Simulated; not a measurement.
Reactions of C2H7FO2Si2 (`C=C[SiH2][Si](O)(O)F`).

Gas-phase electronic energies from the program, PBE0-D4/def2-TZVP geometries. CBS: MP2 limit from def2 TZ/QZ plus the TZ coupled-cluster correction, frozen cores. This one scheme is used for every species, atoms too. Functionals use def2-TZVPP. Open shells (•) are unrestricted, without spin–orbit coupling. Spin–orbit coupling would lower the free atoms: a little for C, F, O, Si. For Br outer-core shells are correlated without core-valence functions, so the limit isn't a true one: a few kJ/mol of doubt a bond, and 10 to 20 or more in all where bonds break to atoms. Scalar relativity is left out up to krypton. One conformer a species, not always the lowest.

```
                                                                        reaction  CCSD(T)/CBS(def2) (eV)
                        `C=C[SiH2][Si](O)(O)F` + H₂ → `C=C[SiH2][SiH](O)O` + H–F                    1.49
             `C=C[SiH2][Si](O)(O)F` + `CBCl` → `C=CB(C)Cl` + `O[Si](O)(F)[SiH3]`                   -0.27
                      `C=C[SiH2][Si](O)(O)F` + H₂O → `C=C[SiH2]O` + `O[SiH](O)F`                       ?
                     `C=C[SiH2][Si](O)(O)F` + H–F → `O[Si](O)(F)F` + `C=C[SiH3]`                   -1.70
     `C=C[SiH2][Si](O)(O)F` + `F[SiH2]Cl` → `O[Si](O)(F)F` + `C=C[SiH2][SiH2]Cl`                       ?
                        `C=C[SiH2][Si](O)(O)F` → 2 C• + F• + 7 H• + 2 O• + 2 Si•                   57.82
                     `C=C[SiH2][Si](O)(O)F` + HBr → `C=C[SiH2]Br` + `O[SiH](O)F`                   -1.17
                            `C=C[SiH2][Si](O)(O)F` → `C=C[Si](O)(O)F` + `[SiH2]`                    2.23
`C=C[SiH2][Si](O)(O)F` + `S[SiH](Cl)Cl` → `C=C[SiH2]S[SiH](Cl)Cl` + `O[SiH](O)F`                   -0.91
                  `C=C[SiH2][Si](O)(O)F` + CH₃OH → `CO[SiH2][Si](O)(O)F` + `C=C`                       ?
```

Fill in the missing values. (An estimate is asked.)

The calculation gave: `C=C[SiH2][Si](O)(O)F` + H₂O → `C=C[SiH2]O` + `O[SiH](O)F`: -1.05 eV; `C=C[SiH2][Si](O)(O)F` + `F[SiH2]Cl` → `O[Si](O)(F)F` + `C=C[SiH2][SiH2]Cl`: -0.28 eV; `C=C[SiH2][Si](O)(O)F` + CH₃OH → `CO[SiH2][Si](O)(O)F` + `C=C`: -0.86 eV.

Largest T1 diagnostic: 0.014, for `[SiH2]`.

Wall-clock times of runs on species here (2 to 14 atoms): PBE0-D4/def2-TZVPP single point (23 runs), 0.05 to 5.5 s each on 2 to 4 threads, plus one NVIDIA H100 GPU for 4 of the runs; CCSD(T)/def2-TZVPP single point (23 runs), 0.1 s to 4.6 min each on 2 to 4 threads, plus one NVIDIA H100 GPU for 5 of the runs; PBE0-D4/def2-TZVP relaxation (23 runs), 0.15 s to 1.7 min each on 2 to 4 threads, plus one NVIDIA H100 GPU for 4 of the runs; PBE0-D4/def2-TZVP vibrational analysis (19 runs), 0.15 s to 4 min each on 2 to 4 threads. They ran on various AMD EPYC, Arm Neoverse and Intel Xeon processors (where recorded). Some hosts and some GPUs were shared, and the program was a development build.
